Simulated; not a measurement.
## Redistribution: CH2Br2 + C2H4Br2 → C2H5Br + CHBr3

Species: CH2Br2 (dibromomethane) `BrCBr`, singlet; C2H4Br2 (1,1-dibromoethane) `CC(Br)Br`, singlet; C2H5Br (bromoethane) `CCBr`, singlet; CHBr3 (bromoform) `BrC(Br)Br`, singlet. The partners trade Br for CH3; both sit on C, so the bond types are kept.

Shapes, held fixed at every level: PBE0-D4/def2-TZVP. Programs: an electronic-structure code. The zero-point and thermal change to 298 K, harmonic and unscaled (PBE0-D4/def2-TZVP), is -0.4 kJ/mol.

Estimate ΔH(298 K) of this reaction.

The highest level, CCSD(T)/def2-TZVPP, gives ΔH(298 K) = +18.8 kJ/mol; the levels span +15.7 to +23.3. The column of differences is taken from that level and isn't an error. No measured value is set beside it here. Relativity is left out for Br unless named. Correlated rows may include outer-core shells of Br, which these sets cover unevenly. Core time is wall time times threads, on shared x86 and Arm servers, and rough.

```
                level                    kind  ΔH(298 K) (kJ/mol)  less CCSD(T)/def2-TZVPP core time (sum over the molecules)
        HF/def2-TZVPP            Hartree–Fock               +23.3                     +4.5                                  –
     SPW92/def2-TZVPP                     LDA               +15.7                     -3.1                               15 s
 r2SCAN-D4/def2-TZVPP                meta-GGA               +17.6                     -1.2                               64 s
r2SCAN0-D4/def2-TZVPP           global hybrid               +19.1                     +0.3                               71 s
   wB97X-V/def2-TZVPP  range-separated hybrid               +18.3                     -0.5                              100 s
         MP2/def2-SVP     perturbation theory               +17.0                     -1.8                                  –
   CCSD(T)/def2-TZVPP   coupled cluster or CI               +18.8                      0.0                             21 min
```

Run times: 28 timed runs behind this (inputs of 5 to 8 atoms) needed 0.65 s to 2.4 min of wall time each (median 6 s), on 2 to 4 threads of Arm Neoverse V1 or Arm Neoverse V2 (where recorded). For example: r2SCAN-D4/def2-TZVPP single point (4 runs), 2.8 to 5.5 s each; r2SCAN0-D4/def2-TZVPP single point (4 runs), 3.1 to 6.5 s each; wB97X-V/def2-TZVPP single point (4 runs), 4.1 to 9 s each; PBE0-D4/def2-TZVP vibrational analysis (4 runs), 26 s to 1.9 min each. This isn't a like-for-like benchmark. Some hosts were shared, and the program was a development build.
